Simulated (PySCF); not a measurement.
**Calculated properties of `O=C/C=C/O[SiH2][SiH3]`**

C₃H₈O₂Si₂.
Numbering: `[O:1]=[CH:2]/[CH:3]=[CH:4]/[O:5][SiH2:6][SiH3:7]` (hydrogens: H8 on C2; H9 on C3; H10 on C4; H11, H12 on Si6; H13, H14, H15 on Si7)

Geometry (GFN2-xTB, Å), atoms numbered from 1 in this order:
```
atom  x, y, z in Å
O1     3.7646   -1.2721    1.1002
C2     3.3949   -0.3097    0.4701
C3     2.0190    0.0062    0.1336
C4     1.0196   -0.7993    0.5209
O5    -0.2674   -0.6372    0.2869
Si6   -1.1226    0.5378   -0.5039
Si7   -3.2613   -0.2823   -0.2891
H8     4.1267    0.4299    0.0907
H9     1.8209    0.9026   -0.4334
H10    1.2479   -1.6955    1.0914
H11   -0.5820    0.6537   -1.8659
H12   -0.8134    1.8240    0.1364
H13   -4.1909    0.8272   -0.0582
H14   -3.4436   -1.2356    0.8094
H15   -3.7170   -0.9531   -1.5111
```

Some functional groups and rings: aldehyde, C=C double bond and Si–H bond.

From GFN2-xTB geometry:

```
Rotational constants A, B, C of the GFN2-xTB geometry : 8.176, 0.583, 0.551 GHz
```

**B3LYP/def2-SVPD ground state and vertical TDDFT (core frozen in the response) (PySCF)**

```
Dipole moment                                                     : 4.16 D
HOMO energy                                                       : -7.08 eV
LUMO energy                                                       : -1.89 eV
HOMO–LUMO gap                                                     : 5.19 eV
Lowest singlet excitation                                         : 3.65 eV (340 nm, f = 0.000)
Strongest line among the 8 lowest singlet transitions             : S2 at 5.22 eV (238 nm, f = 0.391)
Lowest triplet excitation (Tamm–Dancoff)                          : 3.21 eV
Static isotropic polarisability                                   : 104.2 au
Electronic spatial extent ⟨r²⟩ about the centre of nuclear charge : 1941 bohr²
```

PBE0/pcSseg-1 ground state and GIAO shieldings, non-relativistic (PySCF):

```
Lowest Hirshfeld atomic charge                              : -0.25 e on O1
Highest Hirshfeld atomic charge                             : +0.33 e on Si6
13C chemical shifts (computed TMS as zero) by class         : 190.7 (C2), 168.4 (C4), 111.1 (C3) ppm
1H chemical shifts (computed TMS as zero) by class          : 9.77 (H8), 7.94 (H10), 5.49 (H9), 5.38 (H11/H12), 3.60 (H13/H14/H15) ppm
Isotropic shieldings of nuclei other than C and H, by class : -286 (O1), 219 (O5), 377 (Si6), 467 (Si7) ppm
Mayer bond orders between heavy atoms                       : O1–C2 1.97, C2–C3 1.07, C3–C4 1.72, C4–O5 1.04, O5–Si6 0.82, Si6–Si7 0.92
```

Monoisotopic mass (most abundant isotopes): 132.0063 u.

The principal polarisabilities are 74.2, 92.1 and 146.2 au; their mean is the isotropic value. The largest Löwdin shares of the HOMO are 0.64 on O1, 0.15 on C2, 0.09 on H8 and 0.08 on C3. The largest Löwdin shares of the LUMO are 0.23 on C2, 0.23 on C4, 0.19 on O1 and 0.13 on C3. With B = h/(8π²I), that is 505.379 GHz u Å² over I, the principal moments of inertia are 61.8, 866.2 and 917.0 u Å² (most abundant isotopes); the inertial defect Ic − Ia − Ib is -11.0 u Å² (zero for a rigid planar frame, negative otherwise). In wavenumbers S1 is 29400 cm⁻¹ (1 eV = 8065.54 cm⁻¹). The polarisability is 15.44 Å³ as a volume (1 au = 0.148185 Å³), or 1.49 au for each of the 70 electrons. S1 lies 1.54 eV below the HOMO–LUMO gap; its leading configuration is HOMO→LUMO, weight 0.98.

The structure is a single GFN2-xTB conformer in the gas phase; no vibrational or solvent corrections. GFN2-xTB frequencies show an imaginary mode (35i cm⁻¹), so this geometry is no minimum at that level. NMR classes are plain means over equivalent atoms (diastereotopic ones count apart unless rotation or inversion swaps them), as if these changed places fast; in this geometry the members of some classes differ.

Wall times with 15 atoms in the input: PBE0/pcSseg-1 NMR shielding, 22 s on one thread of Arm Neoverse V2; TDDFT B3LYP/def2-SVPD, 71 s on one thread of Arm Neoverse N1. This isn't a like-for-like benchmark. The hosts were shared with other jobs, which can slow a run.
